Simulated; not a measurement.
## Nudged elastic band run: CH₇NSi₂

Input:

```yaml
crystal:
  periodic: [false, false, false]
  atoms:
    - { symbol: "N", position_ang: [-1.359598, 0.813757, -0.299165] }
    - { symbol: C, position_ang: [0.066137, 0.640903, -0.091891] }
    - { symbol: Si, position_ang: [0.445525, -0.632373, 1.311994] }
    - { symbol: Si, position_ang: [0.726669, -0.981036, -0.909651] }
    - { symbol: H, position_ang: [-1.54282, 1.213174, -1.219917] }
    - { symbol: H, position_ang: [-1.74505, 1.466559, 0.383636] }
    - { symbol: H, position_ang: [0.728742, 1.52393, -0.147414] }
    - { symbol: H, position_ang: [1.642802, -0.356159, 2.163505] }
    - { symbol: H, position_ang: [-0.743943, -1.108132, 2.076113] }
    - { symbol: H, position_ang: [-0.258188, -1.710046, -1.760379] }
    - { symbol: H, position_ang: [2.104923, -0.927676, -1.48613] }
basis:
  gaussian: { orbitals: cc-pVDZ }
hamiltonian:
  xc: pbe0
neb:
  order_check: false
  images: 7
  f_tol: 0.03
  max_iterations: 60
  final_atoms:
    - { symbol: "N", position_ang: [-0.94497952, 1.36477364, -0.33319942] }
    - { symbol: C, position_ang: [-0.00989309, 0.27042834, -0.04356672] }
    - { symbol: Si, position_ang: [0.52135004, -0.73672158, 1.35642143] }
    - { symbol: Si, position_ang: [0.80721349, -1.09076507, -0.90129502] }
    - { symbol: H, position_ang: [-0.71288531, 1.83428667, -1.2169923] }
    - { symbol: H, position_ang: [-0.91189237, 2.09077743, 0.39293598] }
    - { symbol: H, position_ang: [-1.9356723, 1.08255001, -0.41068313] }
    - { symbol: H, position_ang: [1.56930631, -0.23841192, 2.32496244] }
    - { symbol: H, position_ang: [-0.43755381, -1.5854966, 2.16669786] }
    - { symbol: H, position_ang: [0.04281339, -2.1809309, -1.62493607] }
    - { symbol: H, position_ang: [2.07739218, -0.86758903, -1.68964406] }
  initial_path:
    images:
      - { positions_ang: [[-1.359598, 0.813757, -0.299165], [0.066137, 0.640903, -0.091891], [0.445525, -0.632373, 1.311994], [0.726669, -0.981036, -0.909651], [-1.54282, 1.213174, -1.219917], [-1.74505, 1.466559, 0.383636], [0.728742, 1.52393, -0.147414], [1.642802, -0.356159, 2.163505], [-0.743943, -1.108132, 2.076113], [-0.258188, -1.710046, -1.760379], [2.104923, -0.927676, -1.48613]] }
      - { positions_ang: [[-1.30385658, 0.83579775, -0.32381846], [0.10120584, 0.60332688, -0.11644905], [0.46485093, -0.63329284, 1.2897702], [0.75121901, -1.01139716, -0.9217452], [-1.48278376, 1.24521912, -1.25529817], [-1.66977259, 1.52616388, 0.34825843], [0.43230115, 1.44762236, 0.06158605], [1.68032, -0.31329945, 2.12079022], [-0.72403162, -1.08405, 2.06328576], [-0.2793253, -1.73501899, -1.73239478], [2.09507191, -0.93817054, -1.51328401]] }
      - { positions_ang: [[-1.24811515, 0.85783849, -0.34847193], [0.13627468, 0.56575075, -0.14100709], [0.48417686, -0.63421267, 1.26754641], [0.77576902, -1.04175831, -0.9338394], [-1.42274753, 1.27726423, -1.29067934], [-1.59449517, 1.58576876, 0.31288087], [0.1358603, 1.37131472, 0.27058611], [1.71783799, -0.2704399, 2.07807544], [-0.70412024, -1.05996801, 2.05045853], [-0.30046259, -1.75999198, -1.70441055], [2.08522083, -0.94866508, -1.54043803]] }
      - { positions_ang: [[-1.19237373, 0.87987924, -0.37312539], [0.17134353, 0.52817463, -0.16556514], [0.50350278, -0.63513251, 1.24532261], [0.80031904, -1.07211947, -0.9459336], [-1.36271129, 1.30930935, -1.32606052], [-1.51921776, 1.64537364, 0.2775033], [-0.16058055, 1.29500708, 0.47958616], [1.75535599, -0.22758035, 2.03536066], [-0.68420885, -1.03588601, 2.03763129], [-0.32159989, -1.78496497, -1.67642633], [2.07536974, -0.95915962, -1.56759204]] }
      - { positions_ang: [[-1.1366323, 0.90191998, -0.39777885], [0.20641237, 0.49059851, -0.19012319], [0.52282871, -0.63605235, 1.22309882], [0.82486905, -1.10248062, -0.9580278], [-1.30267505, 1.34135446, -1.36144169], [-1.44394034, 1.70497852, 0.24212573], [-0.4570214, 1.21869944, 0.68858621], [1.79287398, -0.1847208, 1.99264588], [-0.66429747, -1.01180401, 2.02480405], [-0.34273719, -1.80993796, -1.64844211], [2.06551865, -0.96965415, -1.59474606]] }
      - { positions_ang: [[-1.0887191, 1.0176334, -0.38163399], [0.152336, 0.43555597, -0.15348407], [0.52245904, -0.66121966, 1.25642947], [0.82045516, -1.09955173, -0.9438446], [-1.15522762, 1.46458751, -1.32532934], [-1.31092835, 1.80142825, 0.27982829], [-0.82668413, 1.18466208, 0.41376887], [1.73698206, -0.19814358, 2.07572502], [-0.60761156, -1.15522716, 2.0602775], [-0.24634954, -1.9026862, -1.6425656], [2.06848703, -0.94413787, -1.61847056]] }
      - { positions_ang: [[-1.04080591, 1.13334681, -0.36548914], [0.09825964, 0.38051342, -0.11684496], [0.52208937, -0.68638697, 1.28976012], [0.81604127, -1.09662284, -0.92966141], [-1.00778018, 1.58782057, -1.289217], [-1.17791636, 1.89787798, 0.31753086], [-1.19634685, 1.15062472, 0.13895154], [1.68109015, -0.21156636, 2.15880416], [-0.55092564, -1.29865031, 2.09575096], [-0.1499619, -1.99543443, -1.63668909], [2.07145541, -0.91862159, -1.64219506]] }
      - { positions_ang: [[-0.99289271, 1.24906023, -0.34934428], [0.04418327, 0.32547088, -0.08020584], [0.52171971, -0.71155427, 1.32309078], [0.81162738, -1.09369395, -0.91547821], [-0.86033275, 1.71105362, -1.25310465], [-1.04490436, 1.99432771, 0.35523342], [-1.56600958, 1.11658737, -0.1358658], [1.62519823, -0.22498914, 2.2418833], [-0.49423973, -1.44207345, 2.13122441], [-0.05357426, -2.08818267, -1.63081258], [2.0744238, -0.89310531, -1.66591956]] }
      - { positions_ang: [[-0.94497952, 1.36477364, -0.33319942], [-0.00989309, 0.27042834, -0.04356672], [0.52135004, -0.73672158, 1.35642143], [0.80721349, -1.09076507, -0.90129502], [-0.71288531, 1.83428667, -1.2169923], [-0.91189237, 2.09077743, 0.39293598], [-1.9356723, 1.08255001, -0.41068313], [1.56930631, -0.23841192, 2.32496244], [-0.43755381, -1.5854966, 2.16669786], [0.04281339, -2.1809309, -1.62493607], [2.07739218, -0.86758903, -1.68964406]] }
```

Run as:

```bash
$ dft run input.yaml --threads 2 --pin off --max-ram 3072MiB --backend cpu --events-out ev --progress --plain --runs-dir out
```

Output, in part (warnings, iteration lines):

```
NEB end point (image 0): max|allowed force component| = 1.923e-2 eV/Å (the criterion of neb.relax_end_points is 1.000e-2)
NEB end point (image 8): max|allowed force component| = 1.127e-2 eV/Å (the criterion of neb.relax_end_points is 1.000e-2)
NEB iter   1: max|band force component| = 1.338e2 eV/Å  barrier→ = 26.6921 eV  barrier← = 24.9142 eV  Δτ_max = 0.2000 Å  (239 SCF iters)
NEB iter   2: max|band force component| = 1.533e1 eV/Å  barrier→ = 7.7391 eV  barrier← = 5.9612 eV  Δτ_max = 0.1995 Å  (215 SCF iters)
NEB iter   3: max|band force component| = 1.091e1 eV/Å  barrier→ = 5.9755 eV  barrier← = 4.1976 eV  Δτ_max = 0.2000 Å  (212 SCF iters)
NEB iter   4: max|band force component| = 5.480e0 eV/Å  barrier→ = 5.5429 eV  barrier← = 3.7650 eV  Δτ_max = 0.2000 Å  (207 SCF iters)
NEB iter   5: max|band force component| = 6.110e0 eV/Å  barrier→ = 4.9250 eV  barrier← = 3.1471 eV  Δτ_max = 0.1033 Å  (206 SCF iters)
NEB iter   6: max|band force component| = 4.345e0 eV/Å  barrier→ = 4.4938 eV  barrier← = 2.7159 eV  Δτ_max = 0.1045 Å  (202 SCF iters)
NEB iter   7: max|band force component| = 1.484e0 eV/Å  barrier→ = 4.2430 eV  barrier← = 2.4651 eV  Δτ_max = 0.2000 Å  (200 SCF iters)
NEB iter   8: max|band force component| = 1.444e0 eV/Å  barrier→ = 4.4477 eV  barrier← = 2.6698 eV  Δτ_max = 0.1990 Å  (205 SCF iters)
NEB iter   9: max|band force component| = 1.479e0 eV/Å  barrier→ = 4.3493 eV  barrier← = 2.5714 eV  Δτ_max = 0.0996 Å  (205 SCF iters)
NEB iter  10: max|band force component| = 1.967e0 eV/Å  barrier→ = 4.0028 eV  barrier← = 2.2249 eV  Δτ_max = 0.1006 Å  (203 SCF iters)
NEB iter  11: max|band force component| = 2.543e0 eV/Å  barrier→ = 3.6224 eV  barrier← = 1.8445 eV  Δτ_max = 0.1988 Å  (205 SCF iters)
NEB iter  12: max|band force component| = 3.411e0 eV/Å  barrier→ = 3.2478 eV  barrier← = 1.4699 eV  Δτ_max = 0.1009 Å  (205 SCF iters)
NEB iter  13: max|band force component| = 2.685e0 eV/Å  barrier→ = 3.0415 eV  barrier← = 1.2636 eV  Δτ_max = 0.1015 Å  (198 SCF iters)
NEB iter  14: max|band force component| = 2.375e0 eV/Å  barrier→ = 2.6766 eV  barrier← = 0.8987 eV  Δτ_max = 0.1015 Å  (201 SCF iters)
NEB iter  15: max|band force component| = 1.941e0 eV/Å  barrier→ = 2.2234 eV  barrier← = 0.4455 eV  Δτ_max = 0.2000 Å  (201 SCF iters)
NEB iter  16: max|band force component| = 1.034e0 eV/Å  barrier→ = 2.2321 eV  barrier← = 0.4542 eV  Δτ_max = 0.1985 Å  (201 SCF iters)
NEB iter  17: max|band force component| = 8.748e-1 eV/Å  barrier→ = 2.4510 eV  barrier← = 0.6731 eV  Δτ_max = 0.1982 Å  (198 SCF iters)
NEB iter  18: max|band force component| = 7.080e-1 eV/Å  barrier→ = 2.5811 eV  barrier← = 0.8032 eV  Δτ_max = 0.2000 Å  (198 SCF iters)
NEB iter  19: max|band force component| = 1.907e0 eV/Å  barrier→ = 2.5229 eV  barrier← = 0.7450 eV  Δτ_max = 0.1005 Å  (204 SCF iters)
NEB iter  20: max|band force component| = 9.552e-1 eV/Å  barrier→ = 2.4199 eV  barrier← = 0.6420 eV  Δτ_max = 0.2000 Å  (201 SCF iters)
NEB iter  21: max|band force component| = 1.539e0 eV/Å  barrier→ = 2.2888 eV  barrier← = 0.5110 eV  Δτ_max = 0.1004 Å  (199 SCF iters)
NEB iter  22: max|band force component| = 1.145e0 eV/Å  barrier→ = 2.1284 eV  barrier← = 0.3505 eV  Δτ_max = 0.1011 Å  (198 SCF iters)
NEB iter  23: max|band force component| = 7.504e-1 eV/Å  barrier→ = 1.8234 eV  barrier← = 0.0456 eV  Δτ_max = 0.2000 Å  (198 SCF iters)
NEB iter  24: max|band force component| = 6.071e0 eV/Å  barrier→ = 1.8385 eV  barrier← = 0.0606 eV  Δτ_max = 0.0995 Å  (200 SCF iters)
NEB iter  25: max|band force component| = 1.143e0 eV/Å  barrier→ = 1.7824 eV  barrier← = 0.0045 eV  Δτ_max = 0.2000 Å  (198 SCF iters)
NEB iter  26: max|band force component| = 8.877e-1 eV/Å  barrier→ = 1.7841 eV  barrier← = 0.0062 eV  Δτ_max = 0.1965 Å  (195 SCF iters)
NEB iter  27: max|band force component| = 3.937e-1 eV/Å  barrier→ = 1.7786 eV  barrier← = 0.0007 eV  CI = image 7  Δτ_max = 0.1973 Å  (195 SCF iters)
NEB iter  28: max|band force component| = 2.470e-1 eV/Å  barrier→ = 1.7923 eV  barrier← = 0.0144 eV  CI = image 7  Δτ_max = 0.1014 Å  (196 SCF iters)
NEB iter  29: max|band force component| = 1.828e-1 eV/Å  barrier→ = 1.7902 eV  barrier← = 0.0123 eV  CI = image 7  Δτ_max = 0.0503 Å  (200 SCF iters)
NEB iter  30: max|band force component| = 1.907e-1 eV/Å  barrier→ = 1.7910 eV  barrier← = 0.0131 eV  CI = image 7  Δτ_max = 0.0503 Å  (198 SCF iters)
NEB iter  31: max|band force component| = 2.317e-1 eV/Å  barrier→ = 1.7910 eV  barrier← = 0.0131 eV  CI = image 7  Δτ_max = 0.1012 Å  (197 SCF iters)
NEB iter  32: max|band force component| = 2.852e-1 eV/Å  barrier→ = 1.7884 eV  barrier← = 0.0105 eV  CI = image 7  Δτ_max = 0.2000 Å  (196 SCF iters)
NEB iter  33: max|band force component| = 4.585e-1 eV/Å  barrier→ = 1.7841 eV  barrier← = 0.0062 eV  CI = image 7  Δτ_max = 0.1005 Å  (199 SCF iters)
NEB iter  34: max|band force component| = 7.705e-1 eV/Å  barrier→ = 1.7818 eV  barrier← = 0.0039 eV  CI = image 7  Δτ_max = 0.1988 Å  (193 SCF iters)
NEB iter  35: max|band force component| = 1.830e0 eV/Å  barrier→ = 1.8034 eV  barrier← = 0.0255 eV  CI = image 3  Δτ_max = 0.1988 Å  (189 SCF iters)
NEB iter  36: max|band force component| = 1.632e0 eV/Å  barrier→ = 1.8595 eV  barrier← = 0.0816 eV  CI = image 7  Δτ_max = 0.1987 Å  (196 SCF iters)
NEB iter  37: max|band force component| = 1.349e0 eV/Å  barrier→ = 1.8475 eV  barrier← = 0.0696 eV  CI = image 3  Δτ_max = 0.1988 Å  (194 SCF iters)
NEB iter  38: max|band force component| = 9.103e-1 eV/Å  barrier→ = 1.7887 eV  barrier← = 0.0108 eV  CI = image 7  Δτ_max = 0.2000 Å  (194 SCF iters)
NEB iter  39: max|band force component| = 1.665e0 eV/Å  barrier→ = 2.1901 eV  barrier← = 0.4122 eV  CI = image 3  Δτ_max = 0.1978 Å  (199 SCF iters)
NEB iter  40: max|band force component| = 1.741e0 eV/Å  barrier→ = 1.9821 eV  barrier← = 0.2042 eV  CI = image 3  Δτ_max = 0.1986 Å  (199 SCF iters)
NEB iter  41: max|band force component| = 1.743e0 eV/Å  barrier→ = 1.8045 eV  barrier← = 0.0266 eV  CI = image 3  Δτ_max = 0.1983 Å  (193 SCF iters)
NEB iter  42: max|band force component| = 9.245e-1 eV/Å  barrier→ = 1.7805 eV  barrier← = 0.0026 eV  CI = image 7  Δτ_max = 0.2000 Å  (196 SCF iters)
NEB iter  43: max|band force component| = 1.715e0 eV/Å  barrier→ = 2.0802 eV  barrier← = 0.3023 eV  CI = image 3  Δτ_max = 0.2000 Å  (198 SCF iters)
NEB iter  44: max|band force component| = 2.114e0 eV/Å  barrier→ = 2.1944 eV  barrier← = 0.4165 eV  CI = image 3  Δτ_max = 0.2000 Å  (197 SCF iters)
NEB iter  45: max|band force component| = 1.969e0 eV/Å  barrier→ = 2.1810 eV  barrier← = 0.4032 eV  CI = image 3  Δτ_max = 0.1991 Å  (196 SCF iters)
NEB iter  46: max|band force component| = 1.873e0 eV/Å  barrier→ = 2.2340 eV  barrier← = 0.4561 eV  CI = image 3  Δτ_max = 0.1981 Å  (195 SCF iters)
NEB iter  47: max|band force component| = 9.421e-1 eV/Å  barrier→ = 1.7837 eV  barrier← = 0.0058 eV  CI = image 7  Δτ_max = 0.1010 Å  (197 SCF iters)
NEB iter  48: max|band force component| = 4.629e-1 eV/Å  barrier→ = 1.7864 eV  barrier← = 0.0085 eV  CI = image 7  Δτ_max = 0.1944 Å  (193 SCF iters)
NEB iter  49: max|band force component| = 3.835e-1 eV/Å  barrier→ = 1.7862 eV  barrier← = 0.0083 eV  CI = image 7  Δτ_max = 0.1953 Å  (196 SCF iters)
NEB iter  50: max|band force component| = 2.843e-1 eV/Å  barrier→ = 1.7842 eV  barrier← = 0.0063 eV  CI = image 7  Δτ_max = 0.0983 Å  (198 SCF iters)
NEB iter  51: max|band force component| = 2.667e-1 eV/Å  barrier→ = 1.7826 eV  barrier← = 0.0047 eV  CI = image 7  Δτ_max = 0.1002 Å  (189 SCF iters)
NEB iter  52: max|band force component| = 2.525e-1 eV/Å  barrier→ = 1.7816 eV  barrier← = 0.0037 eV  CI = image 7  Δτ_max = 0.0997 Å  (191 SCF iters)
NEB iter  53: max|band force component| = 2.169e-1 eV/Å  barrier→ = 1.7806 eV  barrier← = 0.0027 eV  CI = image 7  Δτ_max = 0.1003 Å  (192 SCF iters)
NEB iter  54: max|band force component| = 1.680e-1 eV/Å  barrier→ = 1.7801 eV  barrier← = 0.0022 eV  CI = image 7  Δτ_max = 0.1005 Å  (192 SCF iters)
NEB iter  55: max|band force component| = 2.300e-1 eV/Å  barrier→ = 1.7806 eV  barrier← = 0.0027 eV  CI = image 7  Δτ_max = 0.0501 Å  (192 SCF iters)
NEB iter  56: max|band force component| = 2.608e-1 eV/Å  barrier→ = 1.7815 eV  barrier← = 0.0036 eV  CI = image 7  Δτ_max = 0.0502 Å  (192 SCF iters)
NEB iter  57: max|band force component| = 3.064e-1 eV/Å  barrier→ = 1.7819 eV  barrier← = 0.0040 eV  CI = image 7  Δτ_max = 0.0501 Å  (191 SCF iters)
NEB iter  58: max|band force component| = 3.260e-1 eV/Å  barrier→ = 1.7815 eV  barrier← = 0.0036 eV  CI = image 7  Δτ_max = 0.1003 Å  (192 SCF iters)
NEB iter  59: max|band force component| = 3.988e-1 eV/Å  barrier→ = 1.7829 eV  barrier← = 0.0050 eV  CI = image 7  Δτ_max = 0.1993 Å  (198 SCF iters)
NEB iter  60: max|band force component| = 4.937e-1 eV/Å  barrier→ = 1.7904 eV  barrier← = 0.0125 eV  CI = image 7  Δτ_max = 0.1990 Å  (196 SCF iters)
Error: NEB band did not converge after 60 iterations: max|band force component| = 4.94e-1 eV/Å (threshold 3.0e-2); raise `neb.max_iterations` in a new run, which can start from the last band evaluated (`neb.initial_path`, with `crystal.atoms` and `neb.final_atoms` set to its first and last images), …
```

It did not converge within its limit. The band didn't meet its force threshold, so its energies are provisional: the largest band force was still 0.49 eV/Å, and over the last iterations the top stayed at 1.79 eV. Neighbouring images lie up to 3.2 Å apart, so the band is torn or far too coarse. The orbitals stay closed-shell, which can raise the energy where a bond breaks towards radicals; this wasn't checked here.

Final band (atoms are numbered from 1 in the order of the input):

```csv
image,path coordinate (Å),energy (kJ/mol),C2–H7 (Å),N1–H7 (Å)
0,0.00,0.0,1.11,2.21
1,2.46,9.7,1.11,2.13
2,4.92,33.5,1.09,2.09
3,7.37,56.8,1.09,2.00
4,9.83,0.9,1.11,2.21
5,12.29,14.6,1.11,2.12
6,14.76,148.6,1.08,1.81
7,17.28,172.7,2.09,1.03
8,20.48,171.5,2.12,1.03
```

Time of the run: 13 min on 2 threads of Intel(R) Xeon(R) Platinum 8488C (Sapphire Rapids), with other jobs on the host, peak memory 0.24 GiB.
